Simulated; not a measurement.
Values are calculated unless marked as measured or tabulated.
The platinum ion Pt12+, 66 electrons, occupied as [Kr] 4d10 4f(5/2: 5, 7/2: 8) 5s2 5p(1/2: 2, 3/2: 3) (not the ground configuration). Level of theory: Dirac Kohn-Sham, relativistic LDA (MacDonald-Vosko exchange, VWN5 correlation), spin-unpolarised, spherical densities, finite nucleus; Fermi nuclear charge, rms radius 5.427 fm (a radial shooting solver on a logarithmic mesh with Libxc functionals).

Radial electron density D(r) = 4 pi r^2 rho(r):

r (bohr)   D(r) (e/bohr)
0.0008425          7.632
0.0009653          9.374
0.001097           11.35
0.001257           13.85
0.00144            16.84
0.00165            20.40
0.00189            24.58
0.002165           29.46
0.002481           35.09
0.00282            41.09
0.00323            48.22
0.003701           56.06
0.00424            64.49
0.004858           73.30
0.005566           82.20
0.006377           90.78
0.007247           98.13
0.008303           104.7
0.009513           109.4
0.0109             111.8
0.01249            111.9
0.01431            109.8
0.01639            106.2
0.01863            102.5
0.02134            99.75
0.02445            99.85
0.02801            104.0
0.03209            112.2
0.03677            123.4
0.04212            134.7
0.04788            142.2
0.05485            144.0
0.06284            138.4
0.072              127.8
0.08249            117.4
0.0945             112.9
0.1083             117.0
0.1231             126.1
0.141              133.7
0.1615             131.0
0.1851             115.7
0.212              94.04
0.2429             77.12
0.2783             72.52
0.3163             77.78
0.3624             84.44
0.4151             83.07
0.4756             71.38
0.5449             54.29
0.6243             38.45
0.7153             27.34
0.8129             20.65
0.9314             15.37
1.067              10.54
1.222              6.184
1.401              2.955
1.605              1.109
1.838             0.3162
2.089            0.07320
2.394            0.01104
2.743           0.001126

D(r) has 4 maxima, at r = 0.0117, 0.0531, 0.147, 0.380 bohr, and minima at 0.0228, 0.0945, 0.272 bohr, inside which lie 2.02, 11.04, 29.98 electrons.

Timing: the calculation behind this needed 0.16 s on one thread (processor not recorded).
